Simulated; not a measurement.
Family: Si29H36 with surface Si-H replaced by Si-OCH3. Gas-phase values, no solvent. Each species was relaxed from one start; no search for lower structures was made at this level. All members: neutral, multiplicity 1. Level: PBE-D3(BJ)/def2-SVP.  Orbital energies are measured against the vacuum level.

| species | k (number of OCH3 groups) | HOMO (eV) |
|---|---|---|
| Si29H35(OCH3)1 nanodot, groups spread as far apart as possible | 1 | -5.91 |
| Si29H34(OCH3)2 nanodot, groups spread as far apart as possible | 2 | -5.80 |
| Si29H32(OCH3)4 nanodot, groups spread as far apart as possible | 4 | -5.73 |
| Si29H30(OCH3)6 nanodot, groups spread as far apart as possible | 6 | -5.66 |
| Si29H27(OCH3)9 nanodot, groups spread as far apart as possible | 9 | withheld |
| Si29H24(OCH3)12 nanodot, groups spread as far apart as possible | 12 | -5.49 |

Question: Fit HOMO = a + b·x to the 5 complete rows by least squares, with x = k, the number of OCH3 groups. Give a, b and the rms residual, and predict the withheld value.

Answer: Means of the 5 rows: x̄ = 5, ȳ = -5.718 eV. Σ(x − x̄)² = 76 and Σ(x − x̄)(y − ȳ) = 2.68, so b = 0.035 and a = ȳ − b·x̄ = -5.893 eV. The rms residual is 0.030 eV. At x = 9 the line gives -5.58 eV. The run for Si29H27(OCH3)9 nanodot, groups spread as far apart as possible gave -5.60 eV, so the line is off by 0.02 eV, within twice the rms residual.

Codes: unnamed code.
